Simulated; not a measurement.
Yb2+, configuration [Xe] 4f14. All-electron calculation, scalar-relativistic Kohn-Sham, LDA (Slater exchange, VWN5 correlation), spin-unpolarised, spherical densities, point nucleus. Program: a radial shooting solver on a logarithmic mesh with Libxc functionals.

Local quantities along the radius. ELF = 1/(1 + alpha^2) is the electron localisation function; alpha = (tau - tau_W)/tau_unif compares the Pauli kinetic energy density with that of the uniform gas; 4 pi r^2 rho is in e/bohr. tau is taken from the large components.

| r (bohr) | ELF | alpha | 4 pi r^2 rho |
|---|---|---|---|
| 0.001531 | 0.999 | 0.02563 | 11.63 |
| 0.001782 | 0.999 | 0.02688 | 14.57 |
| 0.002074 | 0.999 | 0.02850 | 18.16 |
| 0.002415 | 0.999 | 0.03060 | 22.47 |
| 0.002811 | 0.999 | 0.03332 | 27.59 |
| 0.003273 | 0.999 | 0.03685 | 33.57 |
| 0.00381 | 0.998 | 0.04149 | 40.41 |
| 0.004436 | 0.998 | 0.04766 | 48.05 |
| 0.005164 | 0.997 | 0.05602 | 56.33 |
| 0.006011 | 0.995 | 0.06754 | 64.95 |
| 0.006998 | 0.993 | 0.08381 | 73.50 |
| 0.008082 | 0.989 | 0.1059 | 81.00 |
| 0.009409 | 0.981 | 0.1403 | 87.67 |
| 0.01095 | 0.964 | 0.1927 | 92.39 |
| 0.01275 | 0.930 | 0.2746 | 94.63 |
| 0.01485 | 0.860 | 0.4033 | 94.23 |
| 0.01728 | 0.735 | 0.6010 | 91.58 |
| 0.02012 | 0.564 | 0.8791 | 87.78 |
| 0.02342 | 0.412 | 1.195 | 84.63 |
| 0.02727 | 0.335 | 1.408 | 84.21 |
| 0.03174 | 0.347 | 1.373 | 88.23 |
| 0.03695 | 0.441 | 1.127 | 97.08 |
| 0.04302 | 0.580 | 0.8512 | 109.1 |
| 0.05008 | 0.694 | 0.6640 | 120.5 |
| 0.0583 | 0.742 | 0.5893 | 126.6 |
| 0.06788 | 0.714 | 0.6326 | 124.5 |
| 0.07902 | 0.598 | 0.8203 | 114.9 |
| 0.09199 | 0.432 | 1.147 | 103.2 |
| 0.1071 | 0.343 | 1.383 | 96.74 |
| 0.1247 | 0.401 | 1.223 | 99.82 |
| 0.1451 | 0.565 | 0.8774 | 109.0 |
| 0.169 | 0.700 | 0.6550 | 114.4 |
| 0.1967 | 0.726 | 0.6142 | 106.9 |
| 0.229 | 0.609 | 0.8013 | 87.12 |
| 0.2666 | 0.360 | 1.332 | 65.79 |
| 0.3103 | 0.251 | 1.728 | 55.05 |
| 0.3613 | 0.391 | 1.249 | 57.38 |
| 0.4206 | 0.619 | 0.7840 | 64.05 |
| 0.4896 | 0.711 | 0.6379 | 64.30 |
| 0.57 | 0.679 | 0.6871 | 55.00 |
| 0.6636 | 0.556 | 0.8938 | 40.97 |
| 0.7725 | 0.406 | 1.210 | 28.59 |
| 0.8994 | 0.342 | 1.386 | 20.60 |
| 1.039 | 0.393 | 1.243 | 16.17 |
| 1.209 | 0.503 | 0.9948 | 12.79 |
| 1.408 | 0.570 | 0.8679 | 9.533 |
| 1.639 | 0.549 | 0.9058 | 6.344 |
| 1.908 | 0.434 | 1.141 | 3.671 |
| 2.221 | 0.253 | 1.719 | 1.820 |
| 2.586 | 0.095 | 3.081 | 0.7645 |
| 3.01 | 0.023 | 6.574 | 0.2701 |
| 3.504 | 0.004 | 16.45 | 0.08026 |
| 4.079 | 0.000 | 46.12 | 0.02031 |
| 4.749 | 0.000 | 135.3 | 0.004453 |
| 5.529 | 0.000 | 403.6 | 0.0008416 |
| 6.436 | 0.000 | 1285 | 0.0001310 |

On this mesh the ELF has minima near r = 0.027, 0.11, 0.31, 0.90 bohr, which separate the shells, and maxima near 0.058 (0.74), 0.20 (0.73), 0.49 (0.71), 1.4 (0.57).

Self-consistent cycle (total energy in hartree, residual of the potential): 1: -14027.67950, 2e+01; 2: -14047.21396, 6e+00; 3: -14049.65174, 2e+00; 4: -14049.26143, 3e+00; 5: -14050.44690, 5e-01; 6: -14050.47225, 3e-01; 7: -14050.49189, 2e-01; 8: -14050.49775, 6e-02; 9: -14050.49845, 4e-03; 10: -14050.49847, 3e-04; 11: -14050.49847, 5e-05; 12: -14050.49847, 8e-05; 13: -14050.49847, 6e-06; 14: -14050.49847, 6e-08; 15: -14050.49847, 1e-07; 16: -14050.49847, 7e-08; 17: -14050.49847, 5e-09.

Run time: the calculation behind this took 0.33 s of wall time on one thread of Intel Xeon Platinum 8259CL. The host was shared with other jobs, which can slow a run.
